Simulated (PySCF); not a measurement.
B(H)2(Cl)(SH2) (BClH₄S), SMILES BCl.S (of its parts, which are bonded in the computed structure), neutral, multiplicity 1.

The structure is a stationary point at PBE0-D3(BJ)/def2-TZVP.

Computed with PySCF with PBE/def2-TZVPD.

Computed frontier levels, gap, dipole moment and polarisability:
| Property | Value |
|---|---|
| highest occupied level | -6.41 eV |
| lowest empty level | -1.67 eV |
| orbital gap | 4.74 eV |
| dipole moment | 4.09 D |
| quadrupole, principal values (traceless, Buckingham form, about the centre of nuclear charge) | -4.30, 1.92, 2.38 D·Å |
| mean static polarisability | 57.8 bohr³ (8.57 Å³) |
| polarisability, principal values | 48.6, 55.1, 69.7 bohr³ |
